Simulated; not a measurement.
Reactions of `CC(=O)C(C)C`.

Computed with an electronic-structure code on PBE0-D4/def2-TZVP structures; ΔE is electronic, products minus reactants. CCSD(T)/CBS adds triple-zeta CCSD(T) − MP2 to the extrapolated MP2 energy (def2 sets, frozen cores). This one scheme is used for every species. DFT in def2-TZVPP. No spin–orbit coupling; open shells (•) take unrestricted orbitals. def2 core potentials past Kr. For Sn outer-core shells are correlated without core-valence functions, which leaves a few kJ/mol of doubt a bond. One conformer a species, not always the lowest.

```json
{"reaction": "`CC(=O)C(C)C` → `C[C]=O`• + `C[CH]C`•", "CCSD(T)/CBS(def2) (eV)": "?"}
{"reaction": "`CC(=O)C(C)C` → `CC(C)=C(C)O`", "CCSD(T)/CBS(def2) (eV)": "0.43"}
{"reaction": "`CC(=O)C(C)C` + `O[CH2][SnH3]` → `C[CH](O)[SnH3]` + `CCC(C)=O`", "CCSD(T)/CBS(def2) (eV)": "?"}
{"reaction": "`CC(=O)C(C)C` + H₂ → acetaldehyde + propane", "CCSD(T)/CBS(def2) (eV)": "?"}
{"reaction": "`CC(=O)C(C)C` → `C1CCOCC1`", "CCSD(T)/CBS(def2) (eV)": "0.27"}
{"reaction": "`CC(=O)C(C)C` + `[SiH3]OBS` → `CSBO[SiH3]` + `CC(C)C=O`", "CCSD(T)/CBS(def2) (eV)": "0.33"}
{"reaction": "`CC(=O)C(C)C` + `[NH2][Al]([F])[F]` → `CC(C)[NH][Al]([F])[F]` + acetaldehyde", "CCSD(T)/CBS(def2) (eV)": "0.59"}
{"reaction": "`CC(=O)C(C)C` → `CCC(C)=O` + `[CH2]` (triplet)", "CCSD(T)/CBS(def2) (eV)": "4.51"}
{"reaction": "`CC(=O)C(C)C` + NH₃ → `CC(C)C(N)=O` + CH₄", "CCSD(T)/CBS(def2) (eV)": "-0.53"}
```

(1) Fill in the missing values. (Estimate.)

Largest T1 diagnostic: 0.019, for `C[C]=O`•.

## Answers

(1) The program gave: `CC(=O)C(C)C` → `C[C]=O`• + `C[CH]C`•: +3.73 eV; `CC(=O)C(C)C` + `O[CH2][SnH3]` → `C[CH](O)[SnH3]` + `CCC(C)=O`: -0.14 eV; `CC(=O)C(C)C` + H₂ → acetaldehyde + propane: -0.30 eV.

Wall-clock times of runs on species here (2 to 16 atoms): PBE0-D4/def2-TZVPP single point (20 runs), 0.05 to 15 s each on 2 to 4 threads, plus one NVIDIA H100 GPU for 5 of the runs; PBE0-D4/def2-TZVP vibrational analysis (16 runs), 0.15 s to 2.9 min each on 2 to 4 threads, plus one NVIDIA H100 GPU for 2 of the runs. They ran on various AMD EPYC, Arm Neoverse and Intel Xeon processors (where recorded). Some hosts and some GPUs were shared, so the times are rough. The program was a development build.
